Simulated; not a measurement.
`[CH3][Sn]([F])([F])[Br]` and `[CH3][Sn]([F])([F])[C]#N` differ in one atom or group.

PBE0-D4/def2-TZVP geometries, multiplicity 1.

Elements past krypton have def2 core potentials. Scalar relativity is left out up to krypton.

```tsv
property	`[CH3][Sn]([F])([F])[Br]`
size of the dipole moment (ωB97M-V/def2-TZVPP) / D	4.03
HOMO–LUMO gap (B3LYP/def2-TZVPP) / eV	6.39
HOMO–LUMO gap (ωB97M-V/def2-TZVPP) / eV	11.22
HOMO energy (B3LYP/def2-TZVPP) / eV	-8.69
HOMO–LUMO gap (PBE0/def2-TZVPP) / eV	7.00
HOMO energy (PBE/def2-TZVPP) / eV	-7.64
```

Q: Give the same properties after the change, and the shifts. (An estimate is asked.)

A: Computed: 
```tsv
property	`[CH3][Sn]([F])([F])[C]#N`	shift
size of the dipole moment (ωB97M-V/def2-TZVPP) / D	5.02	0.99
HOMO–LUMO gap (B3LYP/def2-TZVPP) / eV	7.99	1.60
HOMO–LUMO gap (ωB97M-V/def2-TZVPP) / eV	12.86	1.64
HOMO energy (B3LYP/def2-TZVPP) / eV	-9.88	-1.19
HOMO–LUMO gap (PBE0/def2-TZVPP) / eV	8.61	1.61
HOMO energy (PBE/def2-TZVPP) / eV	-8.56	-0.92
```

With PBE0 the HOMO falls by 1.15 eV and the LUMO rises by 0.46 eV, so the gap widens by about 1.61 eV. PBE moves the HOMO by -0.92 eV and ωB97M-V by -1.19 eV. The zero-point energy changes by 18.3 kJ/mol with +3 modes. Dipoles are sizes alone; their direction can turn.

B3LYP here is the variant with VWN-RPA as its local correlation; programs differ in this.

Spin–orbit coupling is left out; it splits and shifts lone-pair levels of the heavy atoms by tenths of an eV.

Positive LUMOs are unbound, so they and the gaps depend on the basis.

Wall-clock times of runs on species here (8 to 9 atoms): PBE0-D4/def2-TZVPP single point (2 runs), 3.4 to 11 s each on 2 to 4 threads; PBE0-D4/def2-TZVP vibrational analysis (2 runs), 62 s to 2.6 min each on 2 to 4 threads, plus one NVIDIA H100 GPU for one of the runs. They ran on AMD EPYC 7R13 or Arm Neoverse V2. The hosts and some GPUs were shared with other jobs. The program was a development build.
